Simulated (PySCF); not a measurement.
**Static response to an electric field**

HfCpF3, C5H5F3Hf (singlet state).
Structure used (PBE0-D3(BJ)/def2-SVP), in Å, numbered top down from 1:
```xyz
14
C5H5F3Hf angstrom
Hf     0.0972   -0.0147   -1.4051
C     -1.2563   -0.0885    0.7135
C     -0.5142    1.1182    0.7611
C      0.8583    0.7835    0.8570
C      0.9651   -0.6310    0.8758
C     -0.3412   -1.1692    0.7891
H     -2.3398   -0.1726    0.6239
H     -0.9260    2.1255    0.7074
H      1.6902    1.4872    0.8933
H      1.8933   -1.2000    0.9285
H     -0.5997   -2.2274    0.7638
F      1.9159   -0.0157   -2.0187
F     -0.7336    1.5071   -2.2306
F     -0.7288   -1.5463   -2.2158
```

Level: PBE0/def2-SVPD (PySCF), static field, nuclei fixed, core orbitals frozen in the response. The polarisability tensor in these axes (au):

```
x   84.25  0.08  0.17
y    0.08 83.81  0.02
z    0.17  0.02 82.74
```

**Question.** Diagonalise the tensor; give its mean and Δα, where Δα² is half the sum of the squared differences of the eigenvalues.

**Answer.** Principal values 82.72, 83.80 and 84.28 au; mean 83.60 au = 12.39 Å³ = 13.78 × 10⁻⁴⁰ C²·m²/J; Δα = 1.38 au (2 % of the mean).

**Question.** What is the dipole moment, and where does it point?

**Answer.** (-0.24, 0.02, 3.47) D, 3.48 D in size, pointing from the negative to the positive side. Measured along this direction, the outermost atoms are F13, F14 and F12 at the negative end and C6, C5, C3, C2 and 6 more at the positive end.

**Question.** In TDDFT the mean static polarisability is Σ f/ω² over all singlet excitations (ω in hartree). How much of it do the 10 lowest give? Their energies (eV) and oscillator strengths: 5.80, 0.0000; 5.84, 0.0060; 6.14, 0.0089; 6.18, 0.0073; 6.30, 0.0895; 6.32, 0.0826; 7.03, 0.0019; 7.03, 0.0002; 7.38, 0.0026; 7.63, 0.0577.

**Answer.** They add up to 4.45 au, 5.3 % of the 83.60 au; the largest single term is 1.67 au, from the state at 6.30 eV. Terms in order: 0.00, 0.13, 0.18, 0.14, 1.67, 1.53, 0.03, 0.00, 0.04, 0.73 au. Higher excitations give the rest. The strengths listed sum to 0.257.

**Question.** How large is μ²/3kT at 400 K beside α?

**Answer.** In Gaussian units μ²/3kT = 72.96 Å³ against 12.39 Å³, a ratio of 5.89; the Debye molar polarisation (4π/3)N_A(α + μ²/3kT) is 215.3 cm³/mol, leaving out the vibrational part.

**Question.** Refractivity n − 1 of an ideal gas of it at 298.15 K and 1 atm, from the electronic α?

**Answer.** N = p/kT = 2.4615 × 10¹⁹ cm⁻³, so n − 1 = 2π × N × 12.39 × 10⁻²⁴ cm³ = 1916 × 10⁻⁶ at long wavelengths.

Geometry: PBE0-D3(BJ)/def2-SVP; no solvent, vibrations or thermal averaging. Atoms past krypton carry effective core potentials; spin–orbit coupling is left out.

Run time: the TDDFT PBE0/def2-SVPD run behind this (14 atoms in its input) took 2.9 min of wall time on one thread of Arm Neoverse V1, with a peak memory of 1.2 GiB. The host was shared with other jobs.
